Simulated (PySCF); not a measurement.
B(H)3(HNMe2) (C2H10BN), SMILES B.CNC (of its parts, which are bonded in the computed structure), neutral, multiplicity 1.

Geometry: PBE-D3(BJ)/def2-SVP. The isomer is the one that the SMILES or the coordinates give; other isomers of the formula were not compared.

Computed with PBE-D3(BJ)/def2-SVP in PySCF 2.14.0.

Frequencies are harmonic and unscaled.

| mode | ν (cm⁻¹) | IR (km/mol) | Raman (Å⁴/amu) | depolarisation | moving atoms (share of kinetic energy) |
|---|---|---|---|---|---|
| 1 | 186 | 0.3 | 0.0 | – | H 98 % |
| 2 | 247 | 0.1 | 0.1 | 0.75 | H 92 % |
| 3 | 255 | 3.7 | 0.3 | 0.74 | H 94 % |
| 4 | 336 | 14.8 | 0.1 | 0.75 | H 44 %, C 27 %, B 20 %, N 9 % |
| 5 | 362 | 5.5 | 0.1 | 0.28 | H 43 %, C 24 %, B 19 %, N 14 % |
| 6 | 412 | 1.4 | 0.9 | 0.62 | H 44 %, C 30 %, N 26 % |
| 7 | 664 | 4.3 | 4.3 | 0.21 | B 45 %, H 23 %, N 22 %, C 11 % |
| 8 | 844 | 29.4 | 2.2 | 0.62 | H 74 %, B 12 % |
| 9 | 881 | 1.7 | 7.3 | 0.75 | H 75 %, B 18 % |
| 10 | 924 | 22.3 | 8.1 | 0.27 | C 39 %, H 37 %, N 21 % |
| 11 | 1001 | 9.8 | 1.4 | 0.75 | H 80 %, C 16 % |
| 12 | 1031 | 0.1 | 9.8 | 0.75 | H 66 %, C 27 % |
| 13 | 1094 | 43.0 | 9.1 | 0.75 | H 79 %, B 9 % |
| 14 | 1108 | 5.3 | 7.3 | 0.75 | H 86 % |
| 15 | 1117 | 17.3 | 12.5 | 0.74 | H 94 % |
| 16 | 1131 | 43.4 | 8.1 | 0.74 | H 86 %, B 11 % |
| 17 | 1157 | 11.7 | 6.8 | 0.75 | H 43 %, N 36 %, C 21 % |
| 18 | 1200 | 0.2 | 3.2 | 0.12 | H 52 %, N 27 %, C 21 % |
| 19 | 1236 | 5.9 | 1.6 | 0.68 | H 68 %, C 17 %, N 14 % |
| 20 | 1365 | 2.2 | 2.9 | 0.75 | H 86 %, C 14 % |
| 21 | 1377 | 0.2 | 0.5 | 0.75 | H 85 %, C 9 % |
| 22 | 1394 | 3.1 | 1.8 | 0.59 | H 82 %, C 17 % |
| 23 | 1415 | 9.0 | 13.3 | 0.75 | H 96 % |
| 24 | 1419 | 15.4 | 16.9 | 0.75 | H 97 % |
| 25 | 1421 | 9.1 | 16.5 | 0.75 | H 93 % |
| 26 | 1434 | 22.3 | 5.5 | 0.67 | H 96 % |
| 27 | 2351 | 69.1 | 155.9 | 0.01 | H 98 % |
| 28 | 2430 | 196.9 | 52.7 | 0.73 | H 89 %, B 11 % |
| 29 | 2434 | 206.8 | 63.2 | 0.75 | H 89 %, B 11 % |
| 30 | 2975 | 14.6 | 6.5 | 0.75 | H 97 % |
| 31 | 2979 | 44.7 | 261.4 | 0.05 | H 97 % |
| 32 | 3081 | 16.3 | 102.4 | 0.69 | H 91 %, C 9 % |
| 33 | 3082 | 0.2 | 13.3 | 0.75 | H 91 %, C 9 % |
| 34 | 3114 | 1.5 | 36.7 | 0.75 | H 90 %, C 10 % |
| 35 | 3114 | 2.5 | 58.2 | 0.71 | H 90 %, C 10 % |
| 36 | 3402 | 18.8 | 63.7 | 0.19 | H 93 % |
